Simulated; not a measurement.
Reactions of `C[N](C)[Al]([OH])[OH]`.

Program: an electronic-structure code. Geometries: PBE0-D4/def2-TZVP. ΔE: electronic, gas phase. CCSD(T)/CBS adds triple-zeta CCSD(T) − MP2 to the extrapolated MP2 energy (def2 sets, frozen cores). This one scheme is used for every species, atoms too. Functionals use def2-TZVPP. B3LYP here is the variant with VWN-RPA as its local correlation; programs differ in this. Open shells (•) are unrestricted, without spin–orbit coupling. Spin–orbit coupling would lower the free atoms: a little for Al, C, O. def2 core potentials past Kr. For Se, Sn, W outer-core shells are correlated without core-valence functions, so the limit isn't a true one: a few kJ/mol of doubt a bond, and 10 to 20 or more in all where bonds break to atoms. Scalar relativity is left out up to krypton. One conformer a species, not always the lowest.

```tsv
reaction	ωB97X-V (eV)	B3LYP-D4 (eV)	CCSD(T)/CBS(def2) (eV)
`C[N](C)[Al]([OH])[OH]` + `[SiH3][O][Zn][Cl]` → `[OH][Al]([OH])[O][SiH3]` + `C[N](C)[Zn][Cl]`	-0.24	-0.28	-0.23
`C[N](C)[Al]([OH])[OH]` + `N[SiH](F)[SeH]` → `[OH][Al]([OH])[SeH]` + `CN(C)[SiH](N)F`	-0.47	-0.46	-0.48
`C[N](C)[Al]([OH])[OH]` → `[CH2]` (triplet) + `C[NH][Al]([OH])[OH]`	4.34	4.16	4.21
`C[N](C)[Al]([OH])[OH]` → Al• + 2 C• + 8 H• + N• + 2 O•	56.11	56.01	56.22
`C[N](C)[Al]([OH])[OH]` + HCl → `[OH][Al]([OH])[Cl]` + `CNC`	-0.85	-0.81	-0.82
`C[N](C)[Al]([OH])[OH]` + `CCC` → `C[CH](C)[Al]([OH])[N](C)C` + H₂O	1.65	1.65	1.61
`C[N](C)[Al]([OH])[OH]` + `[NH]=[W](=[NH])([OH])[Cl]` → `C[O][W](=[NH])(=[NH])[Cl]` + `C[NH][Al]([OH])[OH]`	0.17	0.13	0.17
`C[N](C)[Al]([OH])[OH]` + `C[O][SnH2][SeH]` → `C[O][SnH]([CH3])[SeH]` + `C[NH][Al]([OH])[OH]`	-0.63	-0.64	-0.74
`C[N](C)[Al]([OH])[OH]` → `C[O][Al]([NH2])[O]C`	0.46	0.42	0.55
`C[N](C)[Al]([OH])[OH]` + `OB[SiH3]` → `COB[SiH3]` + `C[NH][Al]([OH])[OH]`	0.17	0.15	0.18
```

Largest T1 diagnostic: 0.020, for `[NH]=[W](=[NH])([OH])[Cl]`.

Wall-clock times of runs on species here (2 to 22 atoms): PBE0-D4/def2-TZVPP single point (22 runs), 0.2 to 11 s each on 2 to 8 threads, plus one NVIDIA H100 GPU for 4 of the runs; PBE0-D4/def2-TZVP vibrational analysis (16 runs), 0.8 s to 7.6 min each on 2 to 8 threads. They ran on various AMD EPYC, Arm Neoverse and Intel Xeon processors (where recorded). Some hosts and some GPUs were shared, and the program was a development build.
